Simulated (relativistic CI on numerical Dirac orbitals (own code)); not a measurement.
What each ingredient does to the levels of Ac21+

Base calculation: Dirac-Coulomb-Breit CI, separate exchange-only KLI orbitals for each configuration, a model potential for QED, unscaled Slater integrals.

CI space (outside the closed core [Kr] 4d10 4f14): 5s2 5p6, 5s2 5p5 5d, 5s 5p6 5d, 5s2 5p5 5f, 5s 5p6 5f, 5s2 5p5 5g, 5s2 5p5 6s, 5s 5p6 5g, 5s2 5p5 6p, 5p6 5d2, 5p5 5d3, 5p5 5d2 5f, 5p5 5d2 5g, 5p5 5d2 6s. Double excitations out of closed p, d and f shells are left out; levels of such configurations are missing from the list, as are those of other unlisted configurations, and high levels can miss mixing partners. These lack a partner that the ground configuration has and come out too high: 5s2 5p5 6p.

Variants: (1) P86 correlation estimate; (2) Breit term removed; (3) configuration mixing switched off. Shifts of the energy above 5s2 5p6 1S_0, in cm⁻¹, for the lowest level and the first level of each name with at least 55 % of one term (blank where a level changes its place among those of its configuration and J or its character, or is not in the variant):

| Level | Base | Δ(1) | Δ(2) | Δ(3) |
| --- | --- | --- | --- | --- |
| 5s2 5p6 1S_0 | 0 | 0 | 0 | 0 |
| 5s2 5p5 5d 3P°_0 | 699568 | +1633 | +1501 | -321 |
| 5s2 5p5 5d 3P°_1 | 719252 | +1633 | +1686 | -319 |
| 5s2 5p5 5d 3F°_3 | 734284 | +1638 | +1650 | +1181 |
| 5s2 5p5 5d 3F°_4 | 786889 | +1640 | +2955 | +2003 |
| 5s2 5p5 5d 3D°_3 | 823988 | +1634 | +2870 | -148 |
| 5s2 5p5 5d 3F°_2 | 1134750 | +1643 | +6055 | +1941 |
| 5s2 5p5 5d 1P°_1 | 1233557 | +1634 | +5861 | -274 |
| 5s 5p6 5d 3D_1 | 1619338 | +3068 | +3121 | +58612 |
| 5s 5p6 5d 3D_2 | 1643081 | +3025 | +3408 | +48196 |
| 5s2 5p5 6s 3P°_2 | 1658202 | +9827 | +1997 | -219 |
| 5s2 5p5 6s 1P°_1 | 1667779 | +9827 | +2031 | -265 |
| 5s2 5p5 5f 3G_4 | 1721518 | +4345 | +4148 | +911 |
| 5s2 5p5 5f 3G_5 | 1724839 | +4347 | +4693 | +1250 |

At this charge energies of transitions that change n are usually good to better than 1 %, and those within a shell (Δn = 0) to a few per cent.

Ionisation energy from the two ground configurations alone: base 590.357 eV; P86 correlation estimate 592.146 eV; Breit term removed 590.887 eV. The NIST ASD value (theoretical) is 610 eV. The gap of more than 2 % comes from missing correlation, or from a tabulated value that is itself an estimate.

LS names give the leading component of a level, which can be under half, so a name can repeat, a term be missing and a line seem to break the LS rules.

Time and hardware: 4 timed runs behind this took 1.8 to 2.4 s of wall time each, on one thread of Arm Neoverse N1. The hosts were shared, so the times are rough.
